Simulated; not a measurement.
Kinetic energies: the exact non-interacting value of the Kohn-Sham orbitals and orbital-free approximations, as 100 (|E| - |E exact|)/|E exact|, negative where the magnitude is too small. Species: Rn3+ [Hg] 6p3; Lr3+ [Rn] 5f14; I23+ [Ar] 3d10 4s2. Method: non-relativistic Kohn-Sham, r2SCAN, spin-polarised, spherical densities, point nucleus; meta-GGA in the generalised Kohn-Sham scheme; computed with a radial shooting solver on a logarithmic mesh with Libxc functionals. Every spin shell is full or empty, so the densities are truly spherical. Functionals are evaluated on that one density, not self-consistently.

[
 {"functional": "exact (hartree)", "Rn3+": "21864.4", "Lr3+": "33556.2", "I23+": "6679.61"},
 {"functional": "Thomas-Fermi", "Rn3+": "-4.49", "Lr3+": "-4.24", "I23+": "-5.29"},
 {"functional": "TF + vW/5", "Rn3+": "+2.42", "Lr3+": "+2.27", "I23+": "+3.22"},
 {"functional": "LC94", "Rn3+": "+0.04", "Lr3+": "+0.05", "I23+": "+0.17"},
 {"functional": "Perdew 92", "Rn3+": "-0.64", "Lr3+": "-0.62", "I23+": "-0.55"},
 {"functional": "Thakkar", "Rn3+": "-0.78", "Lr3+": "-0.83", "I23+": "-0.45"},
 {"functional": "Pearson", "Rn3+": "-0.80", "Lr3+": "-0.75", "I23+": "-0.87"},
 {"functional": "LKT", "Rn3+": "+15.51", "Lr3+": "+14.49", "I23+": "+19.95"},
 {"functional": "PG1", "Rn3+": "+12.09", "Lr3+": "+11.27", "I23+": "+15.75"},
 {"functional": "DePristo-Kress", "Rn3+": "-0.18", "Lr3+": "-0.19", "I23+": "+0.01"}
]

Cost: 3 timed runs behind this took 0.1 to 0.23 s of wall time each, on one thread (processor not recorded).
